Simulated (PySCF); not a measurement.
Si(CCH)2(Cl)(F) (C4H2ClFSi), SMILES C#C[Si](F)(Cl)C#C. Atoms are numbered in the order given.

```xyz
9

C      0.5294     1.5158    -2.5007
C      0.2051     0.9065    -1.5031
Si    -0.2687     0.0026     0.0000
F     -1.8699    -0.2076     0.0000
Cl     0.5966    -1.8440     0.0000
C      0.2051     0.9065     1.5031
C      0.5294     1.5158     2.5007
H      0.8167     2.0561    -3.3880
H      0.8167     2.0561     3.3880
```

Geometry optimised at ωB97X-D3(BJ)/def2-SVP. The structure was generated by enumeration, and PubChem lists no compound with its InChIKey, so it may never have been made.

All values below come from PBE0/def2-TZVP run with PySCF.

ESP charges are fitted to the potential on shells at 1.4 to 2.0 van der Waals radii. Atomic charges (e):

```tsv
atom	meta-Löwdin	ESP fit	IAO
C1	-0.11	-0.34	-0.14
C2	-0.32	-0.01	-0.38
Si3	1.24	0.30	1.41
F4	-0.49	-0.16	-0.52
Cl5	-0.26	-0.08	-0.29
C6	-0.32	-0.01	-0.38
C7	-0.11	-0.34	-0.14
H8	0.19	0.31	0.22
H9	0.19	0.31	0.22
```

**Question.** Give the Mayer and Wiberg (Löwdin basis) orders of the bonds. (An estimate is asked for; the answer gives what the named calculation found.)

**Answer.** 
| bond | Mayer | Wiberg |
|---|---|---|
| C1–C2 | 2.67 | 2.98 |
| C2–Si3 | 1.05 | 1.12 |
| Si3–F4 | 1.15 | 1.68 |
| Si3–Cl5 | 1.17 | 1.82 |
| Si3–C6 | 1.05 | 1.12 |
| C6–C7 | 2.67 | 2.98 |
| C1–H8 | 0.97 | 0.91 |
| C7–H9 | 0.97 | 0.91 |
